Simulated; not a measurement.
Zn4+, configuration [Ar] 3d8.

All-electron calculation, scalar-relativistic Kohn-Sham, r2SCAN, spin-polarised, spherical densities, finite nucleus; open shells are filled with parallel spins first; meta-GGA in the generalised Kohn-Sham scheme; Fermi nuclear charge, rms radius 3.9283 fm. Program: a radial shooting solver on a logarithmic mesh with Libxc functionals.

Energy parts (hartree):
part                       energy
total                 -1791.55151
kinetic                1820.31630
electron-nucleus      -4254.18832
Hartree                 712.21365
exchange-correlation    -69.89313

Orbitals (lengths in bohr, moments of r in powers of bohr; <r^-3> diverges for s and p1/2; r(90%) holds 90 % of the orbital's charge):
| orbital | occ. | eigenvalue (hartree) | <r^4> | <r^-3> | <1/r> | r(90%) |
|---|---|---|---|---|---|---|
| 1s down | 1 | -353.5990 | 0.00002992 | - | 30.22 | 0.0899 |
| 1s up | 1 | -353.5987 | 0.00002992 | - | 30.22 | 0.0899 |
| 2s up | 1 | -45.51411 | 0.006318 | - | 6.600 | 0.350 |
| 2s down | 1 | -45.44361 | 0.006288 | - | 6.607 | 0.349 |
| 2p up | 3 | -39.71187 | 0.004705 | 794.2 | 6.460 | 0.324 |
| 2p down | 3 | -39.65887 | 0.004677 | 795.8 | 6.466 | 0.324 |
| 3s up | 1 | -7.37755 | 0.4275 | - | 2.120 | 1.00 |
| 3s down | 1 | -7.25197 | 0.4335 | - | 2.111 | 1.00 |
| 3p up | 3 | -5.61586 | 0.5467 | 107.0 | 1.975 | 1.06 |
| 3p down | 3 | -5.49071 | 0.5588 | 105.7 | 1.965 | 1.07 |
| 3d up | 5 | -2.76493 | 1.157 | 11.35 | 1.673 | 1.27 |
| 3d down | 3 | -2.64038 | 1.258 | 11.12 | 1.655 | 1.30 |
| 4s up | 0 | -1.78235 | 21.98 | - | 0.7200 | 2.68 |
| 4s down | 0 | -1.74741 | 23.22 | - | 0.7068 | 2.72 |
| 4p up | 0 | -1.39555 | 37.42 | 12.77 | 0.6259 | 3.07 |
| 4p down | 0 | -1.37043 | 39.64 | 12.11 | 0.6139 | 3.11 |

The highest occupied level is 3d down at -71.849 eV. The spin density at the nucleus is -0.531 e/bohr^3 (1s 0.008, 2s -2.314, 3s 1.776). The electron density at the nucleus is 2.531e+04 e/bohr^3 (large components only). The density falls to 0.001 e/bohr^3 at r = 2.39 bohr.

Run time: the run behind this took 0.16 s on one thread (processor not recorded).
